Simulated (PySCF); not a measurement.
FMg (SMILES [F][Mg+]), charge +1, singlet, geometry from GFN2-xTB (such geometries of metal compounds can be far from the true shape); HF/6-31G** run with PySCF.

Starting point, a job that works:

Input for PySCF:
```python
from pyscf import gto, scf

mol = gto.M(
    atom='''
Mg   -0.00000000   -0.00000000   -0.74597931
F     0.00000000    0.00000000    0.99463908
''',
    basis='6-31g**',
    charge=1,
    verbose=4,
)

mf = scf.RHF(mol)
mf.kernel()
```

It converges to -298.80067 Eh.

Edit:
```diff
     atom='''
-Mg   -0.00000000   -0.00000000   -0.74597931
+Mg    0.00000000    0.00000000    0.47245356
```

Q: What does the program do after this edit?

A: Atom 1 was placed far too close to atom 2. The run ends without an error, but with the wrong result: -288.29456 Eh against -298.80067 Eh for the correct input (10.51 Eh). Signs: nuclear repulsion 109.45 Eh in place of 32.83 Eh.

Edit:
```diff
 mf = scf.RHF(mol)
+mf.max_cycle = 3
 mf.kernel()
```

Q: Predict the outcome of the edited job.

A: max_cycle is too small for the SCF. The run doesn't converge: `SCF not converged.`.

Edit:
```diff
     charge=1,
+    unit='Bohr',
 )
```

Q: What does the program do after this edit?

A: unit='Bohr' was typed over coordinates in ångström. The run ends without an error, but with the wrong result: -297.01560 Eh against -298.80067 Eh for the correct input (1120.2 kcal/mol). Signs: nuclear repulsion 62.05 Eh in place of 32.83 Eh.

Edit:
```diff
     atom='''
-Mg   -0.00000000   -0.00000000   -0.74597931
-F     0.00000000    0.00000000    0.99463908
+Mg   -0.00000000   -0.00000000   -1.40969659
+F     0.00000000    0.00000000    1.87959545
 ''',
```

Q: Predict the outcome of the edited job.

A: Coordinates in bohr were typed where the program reads ångström. The run ends without an error, but with the wrong result: -298.56623 Eh against -298.80067 Eh for the correct input (147.1 kcal/mol). Signs: nuclear repulsion 17.37 Eh in place of 32.83 Eh.
